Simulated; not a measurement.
Fractional charge and spin in the 6p shell of actinium: the spin-up occupation runs from 2 to 3 and the spin-down occupation from 2 to 3; the fullest corner is Ac2+, [Hg] 7s(up 0.5, down 0.5) 6p(up 3, down 3). Method: scalar-relativistic Kohn-Sham, PBE, spin-polarised, spherical densities, finite nucleus; Fermi nuclear charge, rms radius of each element as measured or else 0.836 A^(1/3) + 0.57 fm; computed with a radial shooting solver on a logarithmic mesh with Libxc functionals. Energy (eV) minus the two flat planes that join the four corners (they meet along the diagonal where the two added fractions sum to one electron); zero is where a piecewise linear energy would lie.

\begin{tabular}{lrrr}
down \ up & 2 & 2.5 & 3 \\ \hline
2 & 0.000 & -1.351 & 0.000 \\
2.5 & -1.351 & 0.200 & -1.279 \\
3 & 0.000 & -1.279 & 0.000 \\
\end{tabular}

Corners above the fullest one (they belong to Ac3+ and the next ion): (up 3, down 2) 38.890 eV, (up 2, down 3) 38.890 eV, (up 2, down 2) 89.105 eV. With half an added electron in each spin the energy lies 0.200 eV from the planes, and with half an added electron in spin up alone -1.351 eV. The planes are only a guide here: the flat-plane condition holds for ground states with one frontier orbital, while this shell lies below other occupied shells, so the corners above the fullest one are inner-hole states and not the ground states of those ions.

Cost: 6 timed runs behind this took 0.39 to 5.8 s of wall time each (median 0.42 s), on one thread (processor not recorded).
